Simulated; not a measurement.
Neutral darmstadtium, configuration [Rn] 5f14 6d9 7s1 (a chosen configuration; the ground configuration is not known). All-electron calculation, scalar-relativistic Kohn-Sham, LDA (Slater exchange, Perdew-Wang correlation), spin-polarised, spherical densities, finite nucleus; open shells are filled with parallel spins first (spin-orbit coupling, left out, can overturn this in heavy ions); Fermi nuclear charge, rms radius 6.05 fm (estimated from 0.836 A^(1/3) + 0.57 fm); hard spherical wall at 2 bohr. Program: a radial shooting solver on a logarithmic mesh with Libxc functionals.

Local quantities along the radius. ELF = 1/(1 + alpha^2) is the electron localisation function; alpha = (tau - tau_W)/tau_unif compares the Pauli kinetic energy density with that of the uniform gas (summed over spins); -r V(r) is the screened charge that the Kohn-Sham potential of spin up presents (atomic units); s = |grad rho|/(2 (3 pi^2)^(1/3) rho^(4/3)) is the reduced gradient; 4 pi r^2 rho is in e/bohr. tau is taken from the large components.

r (bohr),ELF,alpha,-r V(r),s,4 pi r^2 rho
0.000457,1.000,0.01073,109.6,1.383,26.04
0.0005236,1.000,0.01159,109.5,1.293,30.44
0.0005951,1.000,0.01253,109.5,1.214,35.14
0.0006817,1.000,0.01369,109.4,1.137,40.79
0.0007811,1.000,0.01505,109.3,1.068,47.18
0.0008877,1.000,0.01655,109.2,1.010,53.89
0.001017,1.000,0.01844,109.1,0.9546,61.80
0.001156,1.000,0.02058,109.0,0.9087,69.99
0.001324,0.999,0.02333,108.8,0.8661,79.46
0.001517,0.999,0.02672,108.6,0.8297,89.67
0.001724,0.999,0.03068,108.5,0.8010,99.84
0.001976,0.999,0.03597,108.2,0.7760,111.1
0.002263,0.998,0.04277,108.0,0.7568,122.5
0.002573,0.997,0.05108,107.7,0.7438,133.2
0.002947,0.996,0.06275,107.4,0.7354,144.0
0.003377,0.994,0.07860,107.0,0.7324,153.7
0.003838,0.990,0.09903,106.6,0.7345,161.5
0.004397,0.984,0.1294,106.2,0.7416,167.7
0.004997,0.972,0.1701,105.7,0.7523,171.1
0.005725,0.949,0.2325,105.1,0.7666,171.9
0.006559,0.905,0.3245,104.4,0.7813,169.8
0.007455,0.832,0.4496,103.8,0.7909,165.3
0.008541,0.712,0.6361,103.0,0.7889,158.8
0.009786,0.564,0.8799,102.1,0.7630,151.9
0.01112,0.437,1.134,101.1,0.7063,146.6
0.01274,0.354,1.350,100.0,0.6087,144.5
0.0146,0.335,1.408,98.81,0.4883,147.8
0.01659,0.376,1.289,97.54,0.3835,156.8
0.01901,0.472,1.057,96.06,0.3101,172.4
0.0216,0.586,0.8397,94.53,0.2853,190.8
0.02475,0.689,0.6724,92.74,0.2984,210.4
0.02836,0.745,0.5851,90.79,0.3385,224.7
0.03223,0.751,0.5765,88.79,0.3891,229.4
0.03693,0.700,0.6553,86.49,0.4436,223.1
0.0423,0.583,0.8463,84.00,0.4775,207.8
0.04808,0.445,1.117,81.49,0.4611,191.8
0.05509,0.355,1.348,78.62,0.3731,182.0
0.06261,0.371,1.302,75.74,0.2625,185.3
0.07173,0.486,1.027,72.49,0.1968,201.4
0.08218,0.624,0.7762,69.05,0.2122,220.4
0.0934,0.692,0.6674,65.66,0.2756,227.9
0.107,0.668,0.7050,61.91,0.3607,216.2
0.1226,0.535,0.9326,58.03,0.4196,188.7
0.1393,0.380,1.278,54.27,0.3876,163.5
0.1596,0.342,1.387,50.20,0.2519,153.5
0.1829,0.472,1.059,46.07,0.1609,163.0
0.2079,0.631,0.7647,42.17,0.1890,175.3
0.2382,0.704,0.6478,38.09,0.2909,172.1
0.2707,0.663,0.7132,34.37,0.4114,147.3
0.3101,0.491,1.018,30.55,0.5111,110.0
0.3553,0.312,1.485,26.87,0.4616,81.30
0.4038,0.327,1.434,23.52,0.2830,71.24
0.4626,0.516,0.9684,20.09,0.2027,72.26
0.53,0.639,0.7508,16.81,0.2622,72.40
0.6024,0.625,0.7739,13.92,0.3528,65.51
0.6901,0.528,0.9446,11.12,0.4251,53.24
0.7907,0.432,1.147,8.619,0.4282,41.85
0.8987,0.420,1.174,6.566,0.3678,35.02
1.03,0.508,0.9840,4.725,0.3085,31.35
1.17,0.628,0.7695,3.348,0.3204,28.94
1.341,0.720,0.6238,2.291,0.4505,24.57
1.536,0.728,0.6120,1.606,0.8587,16.24
1.746,0.531,0.9396,1.103,2.491,6.002

On this mesh the ELF has minima near r = 0.015, 0.055, 0.16, 0.36, 0.90 bohr, which separate the shells, and maxima near 0.032 (0.75), 0.093 (0.69), 0.24 (0.70), 0.53 (0.64), 1.5 (0.73).

Self-consistent cycle (total energy in hartree, residual of the potential): 1: -44630.62729, 2e+01; 2: -44636.49460, 1e+01; 3: -44634.19589, 2e+00; 4: -44633.15470, 1e-01; 5: -44633.15063, 5e-02; 6: -44633.15118, 2e-02; 7: -44633.15237, 2e-03; 8: -44633.15239, 1e-04; 9: -44633.15239, 6e-05; 10: -44633.15239, 2e-05; 11: -44633.15239, 8e-06; 12: -44633.15239, 2e-08; 13: -44633.15239, 1e-08.

Time and hardware: the run behind this took 0.32 s of wall time on one thread (processor not recorded).
